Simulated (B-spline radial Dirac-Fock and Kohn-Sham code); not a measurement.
# Photoemission from Bk²⁺ at 3350 eV, detector at θ = 30°, φ = 0°

System: Bk²⁺, configuration 1s2 2s2 2p6 3s2 3p6 3d10 4s2 4p6 4d10 4f14 5s2 5p6 5d10 5f9 6s2 6p6. Level of theory: Dirac-Hartree-Slater photoionisation with a Latter tail; cross sections with all multipoles, angular parameters from the dipole term and its interference with E2; a radial atomic solver. Thresholds are orbital energies of the model. For linearly polarised light dσ/dΩ = σ/(4π) [1 + β P₂(cos θ) + (δ + γ cos²θ) sin θ cos φ], with θ from the polarisation vector and φ the angle between the beam and the projection of the electron momentum on the plane normal to the polarisation. The dipole factor is 1 + βP₂ and the non-dipole term is the rest of the bracket. Open shells are filled statistically over j.

The run's input, task.json:

```json
{"items": [{
  "Z": 97,
  "q": 2,
  "cfg": [[1, 0, 2], [2, 0, 2], [2, 1, 6], [3, 0, 2], [3, 1, 6], [3, 2, 10], [4, 0, 2], [4, 1, 6], [4, 2, 10], [4, 3, 14], [5, 0, 2], [5, 1, 6], [5, 2, 10], [5, 3, 9], [6, 0, 2], [6, 1, 6]],
  "A": 247,
  "rrms": 5.8153,
  "do": "xps",
  "hv": [60, 62.0, 80, 94.4, 109.0, 128.0, 130.0, 150, 180.0, 186.0, 242.0, 281.0, 300, 313.0, 345.0, 608.0, 1253.6, 2000, 2500.0, 2984.4, 3350.0, 3560.0, 3750.0, 5110.0, 5410.0, 5430.0, 6000, 7400.0, 9360.0, 12100.0]
}]}
```

Run with: `python xray2_run.py task.json out`

```tsv
subshell	threshold (eV)	σ (kb)	β	γ	δ	dipole factor	non-dipole term	dσ/dΩ (kb/sr)
4s	1737.8	9.94	1.58	0.93	0.000	1.990	+0.349	1.85
4p1/2	1563.2	11.6	1.46	0.64	0.000	1.911	+0.239	1.99
4p3/2	1245.1	35.9	1.42	0.21	0.000	1.886	+0.077	5.61
4d3/2	964.6	45.7	1.21	-0.07	0.019	1.758	-0.017	6.33
4d5/2	906.9	63.8	1.33	-0.05	0.018	1.832	-0.010	9.25
4f5/2	536.0	35.6	1.08	0.43	0.125	1.675	+0.223	5.38
4f7/2	520.1	44.1	1.06	0.46	0.125	1.665	+0.235	6.67
5s	409.7	3.21	1.65	0.62	-0.003	2.034	+0.231	0.579
5p1/2	338.1	3.55	1.65	0.32	-0.016	2.031	+0.110	0.605
5p3/2	257.4	9.49	1.56	0.07	-0.006	1.978	+0.024	1.51
5d3/2	151.3	9.32	1.36	-0.02	0.023	1.848	+0.003	1.37
5d5/2	139.2	12.8	1.42	0.02	0.020	1.888	+0.017	1.94
5f5/2	24.41	2.34	1.12	0.49	0.117	1.699	+0.241	0.362
5f7/2	22.76	2.82	1.09	0.52	0.118	1.684	+0.253	0.435
6s	73.59	0.676	1.67	0.56	-0.004	2.042	+0.207	0.121
6p1/2	52.19	0.630	1.68	0.26	-0.017	2.049	+0.089	0.107
6p3/2	39.21	1.44	1.59	0.05	-0.006	1.993	+0.016	0.231
```

Values without a named source are computed, but for edge energies of neutral atoms, which are taken from tables.
